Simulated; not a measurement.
Species: the mendelevium ion Md79.4+. Configuration: [Ne] 3s2 3p5.6 3d4 (fractional occupations, a model configuration).

Calculated with a radial shooting solver on a logarithmic mesh with Libxc functionals: Dirac Kohn-Sham, PBEsol, spin-unpolarised, spherical densities, point nucleus; open shells are shared between the two j in proportion to 2j + 1.

Energy parts (hartree):
| part | energy |
|---|---|
| total | -28246.8682 |
| kinetic | 38796.6300 |
| electron-nucleus | -69642.7693 |
| Hartree | 2904.2463 |
| exchange-correlation | -304.9752 |

Orbitals (lengths in bohr, moments of r in powers of bohr; <r^-3> diverges for s and p1/2; r(max) is where P^2 peaks):
orbital     occ.  eigenvalue (hartree)    r(max)  <r^-3>      <r^2>       <r^4>
1s1/2          2             -5624.901  0.006741       -  0.0001976   1.160e-07
2s1/2          2             -1285.888   0.04162       -   0.002836  0.00001457
2p1/2          2             -1253.150   0.02881       -   0.001909   8.067e-06
2p3/2          4             -1023.839   0.03892   50610   0.003032  0.00001798
3s1/2          2             -491.1212    0.1157       -    0.01720   0.0004445
3p1/2    1.86667             -478.1400    0.1062       -    0.01515   0.0003624
3p3/2    3.73333             -418.2720    0.1245   14710    0.02007   0.0006170
3d3/2        1.6             -401.5506   0.09399    2685    0.01451   0.0003559
3d5/2        2.4             -389.5655   0.09867    1950    0.01575   0.0004114

The highest occupied level is 3d5/2 at -10600.6 eV. Summed over all electrons, <r^2> = 0.2206 bohr^2, which gives a Langevin (diamagnetic) susceptibility term of -0.175 x 10^-6 cm^3/mol.

Cost: the run behind this took 0.06 s of wall time on one thread of Arm Neoverse V2. The host was shared with other jobs.
